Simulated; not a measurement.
## Nudged elastic band run: BF2H4P

The input (input.yaml):

```yaml
crystal:
  periodic: [false, false, false]
  atoms:
    - { symbol: B, position_ang: [-0.018618, 0.434344, -0.067558] }
    - { symbol: F, position_ang: [-0.197374, 0.815828, 1.177146] }
    - { symbol: H, position_ang: [1.081997, 0.385749, -0.549035] }
    - { symbol: F, position_ang: [-1.082081, 0.128837, -0.776222] }
    - { symbol: P, position_ang: [0.201779, -3.136466, 1.089826] }
    - { symbol: H, position_ang: [-0.657626, -2.612843, 0.076492] }
    - { symbol: H, position_ang: [1.384759, -2.659584, 0.445552] }
    - { symbol: H, position_ang: [0.080063, -1.971267, 1.906201] }
basis:
  gaussian: { orbitals: def2-SVP }
hamiltonian:
  xc: pbe0
neb:
  order_check: false
  images: 7
  f_tol: 0.03
  max_iterations: 60
  final_atoms:
    - { symbol: B, position_ang: [0.13516982, -0.52134883, -0.27309453] }
    - { symbol: F, position_ang: [-0.22177389, 0.34810327, 2.05993117] }
    - { symbol: H, position_ang: [1.12564182, 0.15361452, -0.41972821] }
    - { symbol: F, position_ang: [-1.01912746, -0.08301191, -0.7374744] }
    - { symbol: P, position_ang: [0.21460174, -2.24862987, 0.59041607] }
    - { symbol: H, position_ang: [-0.70404118, -2.97853005, -0.21060691] }
    - { symbol: H, position_ang: [1.42332515, -2.72871436, 0.02051314] }
    - { symbol: H, position_ang: [-0.16089701, -0.55688478, 2.27244567] }
  initial_path:
    images:
      - { positions_ang: [[-0.018618, 0.434344, -0.067558], [-0.197374, 0.815828, 1.177146], [1.081997, 0.385749, -0.549035], [-1.082081, 0.128837, -0.776222], [0.201779, -3.136466, 1.089826], [-0.657626, -2.612843, 0.076492], [1.384759, -2.659584, 0.445552], [0.080063, -1.971267, 1.906201]] }
      - { positions_ang: [[-0.0125072, 0.32668211, -0.04857138], [-0.147208, 0.60949452, 1.30244309], [1.07080157, 0.29016542, -0.55804306], [-1.09562531, 0.10023886, -0.74548695], [0.17309783, -2.876692, 0.98957542], [-0.66419145, -2.68682452, 0.0110966], [1.39719696, -2.63105158, 0.50517068], [0.07133459, -1.74741481, 1.84621759]] }
      - { positions_ang: [[-0.0063964, 0.21902021, -0.02958476], [-0.09704201, 0.40316105, 1.42774018], [1.05960614, 0.19458185, -0.56705112], [-1.10916961, 0.07164071, -0.71475189], [0.14441667, -2.61691801, 0.88932484], [-0.6707569, -2.76080603, -0.0542988], [1.40963492, -2.60251916, 0.56478936], [0.06260618, -1.52356262, 1.78623419]] }
      - { positions_ang: [[-0.0002856, 0.11135832, -0.01059814], [-0.04687601, 0.19682757, 1.55303727], [1.04841071, 0.09899827, -0.57605917], [-1.12271392, 0.04304257, -0.68401684], [0.1157355, -2.35714401, 0.78907425], [-0.67732235, -2.83478755, -0.1196942], [1.42207289, -2.57398674, 0.62440804], [0.05387778, -1.29971043, 1.72625078]] }
      - { positions_ang: [[0.0058252, 0.00369643, 0.00838848], [0.00328998, -0.00950591, 1.67833437], [1.03721528, 0.0034147, -0.58506723], [-1.13625822, 0.01444443, -0.65328178], [0.08705433, -2.09737001, 0.68882367], [-0.68388779, -2.90876906, -0.18508959], [1.43451085, -2.54545432, 0.68402672], [0.04514937, -1.07585825, 1.66626738]] }
      - { positions_ang: [[0.03816136, -0.12756489, -0.06198227], [-0.05297599, 0.07989639, 1.77373357], [1.05932192, 0.04096465, -0.54373247], [-1.10697553, -0.00991966, -0.67432994], [0.11894119, -2.13518498, 0.66422177], [-0.68892614, -2.92620931, -0.19146892], [1.43171442, -2.59126933, 0.51814832], [-0.00636223, -0.94611488, 1.81781195]] }
      - { positions_ang: [[0.07049751, -0.2588262, -0.13235303], [-0.10924196, 0.16929868, 1.86913277], [1.08142855, 0.07851461, -0.50239772], [-1.07769284, -0.03428374, -0.69537809], [0.15082804, -2.17299994, 0.63961987], [-0.69396449, -2.94364956, -0.19784825], [1.428918, -2.63708434, 0.35226993], [-0.05787382, -0.81637151, 1.96935653]] }
      - { positions_ang: [[0.10283367, -0.39008752, -0.20272378], [-0.16550792, 0.25870098, 1.96453197], [1.10353519, 0.11606457, -0.46106296], [-1.04841015, -0.05864783, -0.71642625], [0.18271489, -2.21081491, 0.61501797], [-0.69900283, -2.96108981, -0.20422758], [1.42612158, -2.68289935, 0.18639153], [-0.10938541, -0.68662814, 2.1209011]] }
      - { positions_ang: [[0.13516982, -0.52134883, -0.27309453], [-0.22177389, 0.34810327, 2.05993117], [1.12564182, 0.15361452, -0.41972821], [-1.01912746, -0.08301191, -0.7374744], [0.21460174, -2.24862987, 0.59041607], [-0.70404118, -2.97853005, -0.21060691], [1.42332515, -2.72871436, 0.02051314], [-0.16089701, -0.55688478, 2.27244567]] }
```

Run as:

```bash
$ dft run input.yaml --threads 1 --pin off --max-ram 2048MiB --backend cpu --events-out ev --progress --plain --runs-dir out
```

Output, in part (warnings, iteration lines):

```
NEB end point (image 0): max|allowed force component| = 2.018e-2 eV/Å (the criterion of neb.relax_end_points is 1.000e-2)
NEB end point (image 8): max|allowed force component| = 1.676e-2 eV/Å (the criterion of neb.relax_end_points is 1.000e-2)
NEB iter   1: max|band force component| = 6.104e0 eV/Å  barrier→ = 3.9818 eV  barrier← = 2.4867 eV  Δτ_max = 0.1993 Å  (221 SCF iters)
NEB iter   2: max|band force component| = 3.287e0 eV/Å  barrier→ = 2.5486 eV  barrier← = 1.0536 eV  Δτ_max = 0.2000 Å  (241 SCF iters)
NEB iter   3: max|band force component| = 2.232e0 eV/Å  barrier→ = 2.0703 eV  barrier← = 0.5752 eV  Δτ_max = 0.1918 Å  (216 SCF iters)
NEB iter   4: max|band force component| = 2.976e0 eV/Å  barrier→ = 2.1477 eV  barrier← = 0.6526 eV  Δτ_max = 0.1033 Å  (210 SCF iters)
NEB iter   5: max|band force component| = 2.241e0 eV/Å  barrier→ = 2.1038 eV  barrier← = 0.6088 eV  Δτ_max = 0.1013 Å  (203 SCF iters)
NEB iter   6: max|band force component| = 2.122e0 eV/Å  barrier→ = 1.9249 eV  barrier← = 0.4299 eV  Δτ_max = 0.1012 Å  (199 SCF iters)
NEB iter   7: max|band force component| = 1.756e0 eV/Å  barrier→ = 1.9163 eV  barrier← = 0.4212 eV  Δτ_max = 0.1012 Å  (202 SCF iters)
NEB iter   8: max|band force component| = 1.088e0 eV/Å  barrier→ = 1.9070 eV  barrier← = 0.4120 eV  Δτ_max = 0.2000 Å  (202 SCF iters)
NEB iter   9: max|band force component| = 2.070e0 eV/Å  barrier→ = 1.9592 eV  barrier← = 0.4641 eV  Δτ_max = 0.1004 Å  (203 SCF iters)
NEB iter  10: max|band force component| = 1.029e0 eV/Å  barrier→ = 1.9122 eV  barrier← = 0.4172 eV  Δτ_max = 0.1986 Å  (200 SCF iters)
NEB iter  11: max|band force component| = 1.461e0 eV/Å  barrier→ = 1.7810 eV  barrier← = 0.2859 eV  Δτ_max = 0.1003 Å  (200 SCF iters)
NEB iter  12: max|band force component| = 1.406e0 eV/Å  barrier→ = 1.6652 eV  barrier← = 0.1702 eV  Δτ_max = 0.0999 Å  (202 SCF iters)
NEB iter  13: max|band force component| = 9.324e-1 eV/Å  barrier→ = 1.6804 eV  barrier← = 0.1854 eV  Δτ_max = 0.1001 Å  (200 SCF iters)
NEB iter  14: max|band force component| = 1.865e0 eV/Å  barrier→ = 1.7031 eV  barrier← = 0.2080 eV  Δτ_max = 0.0500 Å  (199 SCF iters)
NEB iter  15: max|band force component| = 9.752e-1 eV/Å  barrier→ = 1.7169 eV  barrier← = 0.2219 eV  Δτ_max = 0.0994 Å  (203 SCF iters)
NEB iter  16: max|band force component| = 6.755e-1 eV/Å  barrier→ = 1.7435 eV  barrier← = 0.2484 eV  Δτ_max = 0.1003 Å  (203 SCF iters)
NEB iter  17: max|band force component| = 7.774e-1 eV/Å  barrier→ = 1.7508 eV  barrier← = 0.2557 eV  Δτ_max = 0.0501 Å  (200 SCF iters)
NEB iter  18: max|band force component| = 5.321e-1 eV/Å  barrier→ = 1.7500 eV  barrier← = 0.2550 eV  Δτ_max = 0.0500 Å  (206 SCF iters)
NEB iter  19: max|band force component| = 5.372e-1 eV/Å  barrier→ = 1.7427 eV  barrier← = 0.2476 eV  Δτ_max = 0.0250 Å  (200 SCF iters)
NEB iter  20: max|band force component| = 3.147e-1 eV/Å  barrier→ = 1.7357 eV  barrier← = 0.2407 eV  CI = image 7  Δτ_max = 0.0251 Å  (208 SCF iters)
NEB iter  21: max|band force component| = 3.900e-1 eV/Å  barrier→ = 1.7600 eV  barrier← = 0.2650 eV  CI = image 7  Δτ_max = 0.0250 Å  (207 SCF iters)
NEB iter  22: max|band force component| = 4.931e-1 eV/Å  barrier→ = 1.7807 eV  barrier← = 0.2857 eV  CI = image 7  Δτ_max = 0.0500 Å  (207 SCF iters)
NEB iter  23: max|band force component| = 5.983e-1 eV/Å  barrier→ = 1.8407 eV  barrier← = 0.3456 eV  CI = image 7  Δτ_max = 0.0503 Å  (203 SCF iters)
NEB iter  24: max|band force component| = 9.335e-1 eV/Å  barrier→ = 1.8816 eV  barrier← = 0.3865 eV  CI = image 7  Δτ_max = 0.0252 Å  (203 SCF iters)
NEB iter  25: max|band force component| = 6.865e-1 eV/Å  barrier→ = 1.8862 eV  barrier← = 0.3911 eV  CI = image 7  Δτ_max = 0.0126 Å  (205 SCF iters)
NEB iter  26: max|band force component| = 5.320e-1 eV/Å  barrier→ = 1.8839 eV  barrier← = 0.3888 eV  CI = image 7  Δτ_max = 0.0252 Å  (205 SCF iters)
NEB iter  27: max|band force component| = 4.955e-1 eV/Å  barrier→ = 1.8809 eV  barrier← = 0.3858 eV  CI = image 7  Δτ_max = 0.0497 Å  (203 SCF iters)
NEB iter  28: max|band force component| = 1.143e0 eV/Å  barrier→ = 1.8810 eV  barrier← = 0.3859 eV  CI = image 7  Δτ_max = 0.0250 Å  (207 SCF iters)
NEB iter  29: max|band force component| = 4.912e-1 eV/Å  barrier→ = 1.8808 eV  barrier← = 0.3857 eV  CI = image 7  Δτ_max = 0.0501 Å  (184 SCF iters)
NEB iter  30: max|band force component| = 9.192e-1 eV/Å  barrier→ = 1.8803 eV  barrier← = 0.3852 eV  CI = image 7  Δτ_max = 0.0250 Å  (195 SCF iters)
NEB iter  31: max|band force component| = 5.746e-1 eV/Å  barrier→ = 1.8799 eV  barrier← = 0.3848 eV  CI = image 7  Δτ_max = 0.0499 Å  (203 SCF iters)
NEB iter  32: max|band force component| = 8.096e-1 eV/Å  barrier→ = 1.8796 eV  barrier← = 0.3845 eV  CI = image 7  Δτ_max = 0.0251 Å  (196 SCF iters)
NEB iter  33: max|band force component| = 4.616e-1 eV/Å  barrier→ = 1.8793 eV  barrier← = 0.3842 eV  CI = image 7  Δτ_max = 0.0250 Å  (197 SCF iters)
NEB iter  34: max|band force component| = 6.041e-1 eV/Å  barrier→ = 1.8791 eV  barrier← = 0.3840 eV  CI = image 7  Δτ_max = 0.0125 Å  (197 SCF iters)
NEB iter  35: max|band force component| = 4.352e-1 eV/Å  barrier→ = 1.8790 eV  barrier← = 0.3840 eV  CI = image 7  Δτ_max = 0.0250 Å  (185 SCF iters)
NEB iter  36: max|band force component| = 4.588e-1 eV/Å  barrier→ = 1.8790 eV  barrier← = 0.3839 eV  CI = image 7  Δτ_max = 0.0501 Å  (190 SCF iters)
NEB iter  37: max|band force component| = 5.885e-1 eV/Å  barrier→ = 1.8790 eV  barrier← = 0.3839 eV  CI = image 7  Δτ_max = 0.0685 Å  (190 SCF iters)
NEB iter  38: max|band force component| = 6.427e-1 eV/Å  barrier→ = 1.8790 eV  barrier← = 0.3839 eV  CI = image 7  Δτ_max = 0.2000 Å  (193 SCF iters)
NEB iter  39: max|band force component| = 2.124e0 eV/Å  barrier→ = 1.8790 eV  barrier← = 0.3839 eV  CI = image 7  Δτ_max = 0.0996 Å  (193 SCF iters)
NEB iter  40: max|band force component| = 1.899e0 eV/Å  barrier→ = 1.8790 eV  barrier← = 0.3839 eV  CI = image 7  Δτ_max = 0.1003 Å  (186 SCF iters)
NEB iter  41: max|band force component| = 1.027e0 eV/Å  barrier→ = 1.8790 eV  barrier← = 0.3839 eV  CI = image 7  Δτ_max = 0.0500 Å  (188 SCF iters)
NEB iter  42: max|band force component| = 3.071e-1 eV/Å  barrier→ = 1.8790 eV  barrier← = 0.3839 eV  CI = image 7  Δτ_max = 0.1004 Å  (192 SCF iters)
NEB iter  43: max|band force component| = 1.320e0 eV/Å  barrier→ = 1.8790 eV  barrier← = 0.3839 eV  CI = image 7  Δτ_max = 0.0504 Å  (181 SCF iters)
NEB iter  44: max|band force component| = 6.304e-1 eV/Å  barrier→ = 1.8790 eV  barrier← = 0.3839 eV  CI = image 7  Δτ_max = 0.0501 Å  (188 SCF iters)
NEB iter  45: max|band force component| = 1.974e-1 eV/Å  barrier→ = 1.8790 eV  barrier← = 0.3839 eV  CI = image 7  Δτ_max = 0.1006 Å  (187 SCF iters)
NEB iter  46: max|band force component| = 2.048e0 eV/Å  barrier→ = 1.8790 eV  barrier← = 0.3839 eV  CI = image 7  Δτ_max = 0.0500 Å  (180 SCF iters)
NEB iter  47: max|band force component| = 5.081e-1 eV/Å  barrier→ = 1.8790 eV  barrier← = 0.3839 eV  CI = image 7  Δτ_max = 0.0993 Å  (188 SCF iters)
NEB iter  48: max|band force component| = 9.335e-1 eV/Å  barrier→ = 1.8790 eV  barrier← = 0.3839 eV  CI = image 7  Δτ_max = 0.0498 Å  (187 SCF iters)
NEB iter  49: max|band force component| = 9.984e-1 eV/Å  barrier→ = 1.8790 eV  barrier← = 0.3839 eV  CI = image 7  Δτ_max = 0.0248 Å  (171 SCF iters)
NEB iter  50: max|band force component| = 2.037e-1 eV/Å  barrier→ = 1.8790 eV  barrier← = 0.3839 eV  CI = image 7  Δτ_max = 0.0502 Å  (184 SCF iters)
NEB iter  51: max|band force component| = 4.314e-1 eV/Å  barrier→ = 1.8790 eV  barrier← = 0.3839 eV  CI = image 7  Δτ_max = 0.0249 Å  (174 SCF iters)
NEB iter  52: max|band force component| = 1.130e-1 eV/Å  barrier→ = 1.8790 eV  barrier← = 0.3839 eV  CI = image 7  Δτ_max = 0.0504 Å  (180 SCF iters)
NEB iter  53: max|band force component| = 1.576e-1 eV/Å  barrier→ = 1.8790 eV  barrier← = 0.3839 eV  CI = image 7  Δτ_max = 0.0249 Å  (187 SCF iters)
NEB iter  54: max|band force component| = 9.307e-2 eV/Å  barrier→ = 1.8790 eV  barrier← = 0.3839 eV  CI = image 7  Δτ_max = 0.0249 Å  (181 SCF iters)
NEB iter  55: max|band force component| = 4.194e-1 eV/Å  barrier→ = 1.8790 eV  barrier← = 0.3839 eV  CI = image 7  Δτ_max = 0.0124 Å  (176 SCF iters)
NEB iter  56: max|band force component| = 2.244e-1 eV/Å  barrier→ = 1.8790 eV  barrier← = 0.3839 eV  CI = image 7  Δτ_max = 0.0249 Å  (175 SCF iters)
NEB iter  57: max|band force component| = 2.142e-1 eV/Å  barrier→ = 1.8790 eV  barrier← = 0.3839 eV  CI = image 7  Δτ_max = 0.0124 Å  (179 SCF iters)
NEB iter  58: max|band force component| = 1.199e-1 eV/Å  barrier→ = 1.8790 eV  barrier← = 0.3839 eV  CI = image 7  Δτ_max = 0.0124 Å  (171 SCF iters)
NEB iter  59: max|band force component| = 6.449e-2 eV/Å  barrier→ = 1.8790 eV  barrier← = 0.3839 eV  CI = image 7  Δτ_max = 0.0124 Å  (163 SCF iters)
NEB iter  60: max|band force component| = 4.139e-2 eV/Å  barrier→ = 1.8790 eV  barrier← = 0.3839 eV  CI = image 7  Δτ_max = 0.0215 Å  (161 SCF iters)
Error: NEB band did not converge after 60 iterations: max|band force component| = 4.14e-2 eV/Å (threshold 3.0e-2); raise `neb.max_iterations` in a new run, which can start from the last band evaluated (`neb.initial_path`, with `crystal.atoms` and `neb.final_atoms` set to its first and last images), …
```

It did not converge within its limit. The band didn't meet its force threshold, so its energies are provisional: the largest band force was still 0.04 eV/Å, and over the last iterations the top stayed at 1.88 eV. Inner images lie below an end point, which means an intermediate or an end that isn't the lowest structure nearby. The orbitals stay closed-shell, which can raise the energy where a bond breaks towards radicals; this wasn't checked here.

Final band (atoms are numbered from 1 in the order of the input):

```
image  path coordinate (Å)  energy (kJ/mol)  B1–F2 (Å)  P5–H8 (Å)  B1–P5 (Å)
    0                 0.00              0.0       1.31       1.43       3.76
    1                 1.37              1.8       1.31       1.43       4.14
    2                 2.74              5.4       1.31       1.42       4.05
    3                 4.11              5.3       1.31       1.43       3.88
    4                 5.47             -2.4       1.32       1.43       3.29
    5                 6.83             -5.4       1.32       1.42       3.04
    6                 8.18              5.0       1.34       1.42       2.45
    7                 9.54            181.3       1.62       1.70       2.02
    8                10.60            144.3       2.52       2.42       1.93
```

Run time: 17 min on 1 thread of Arm Neoverse V1, with other jobs on the host, peak memory 0.19 GiB.
